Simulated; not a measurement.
Geometry (Å), basis def2-SVP:
```xyz
4

W     -0.06392    -0.10995    -0.08652
O      1.63317     0.01789    -0.38615
O     -0.27318    -0.43492     1.59778
O     -0.76869     1.43409    -0.41132
```

Output of a run of the program:

```
WARN dft: RAYON_NUM_THREADS=1 ignored (pool sized by the plan → 1); use --threads N
Functional definition: PBE0
integrals: 0.02 GiB planned
776 factors; their error is unknown
mean field: 0.20 GiB planned
mean field evaluation 1: about -7934.5090 eV, gradient 1.1e2 eV
mean field evaluation 2: about -7694.3616 eV, gradient 3.3e2 eV
mean field evaluation 4: about -7956.3015 eV, gradient 8.4e0 eV
mean field evaluation 8: about -7956.4554 eV, gradient 3.6e-1 eV
mean field evaluation 16: about -7956.5297 eV, gradient 5.2e-5 eV
mean field -7956.52966300 eV, -292.3970719856 hartree, gradient 3.5e-5 eV, S^2 0.000000; 0 other end points of the search recorded, 0 dependent functions left out
reference -7956.52970462 eV, -292.3970735152 hartree; 19, 19 occupied and 55, 55 virtual orbitals, 776 factors
Total energy: -7956.52970462 eV, -292.3970735152 hartree
```

Task: Write an input that produces this run.

Result: This is not unique; one that fits is 
Input:
```yaml
crystal:
  periodic: [false, false, false]
  atoms:
    - {symbol: W, position_ang: [-0.06392434, -0.10995229, -0.08652031]}
    - {symbol: O, position_ang: [1.63317091, 0.01788959, -0.38614974]}
    - {symbol: O, position_ang: [-0.27318225, -0.43492179, 1.59777763]}
    - {symbol: O, position_ang: [-0.76868855, 1.43409090, -0.41131505]}
basis:
  gaussian:
    orbitals: def2-SVP
hamiltonian:
  xc: {name: PBE0}
```
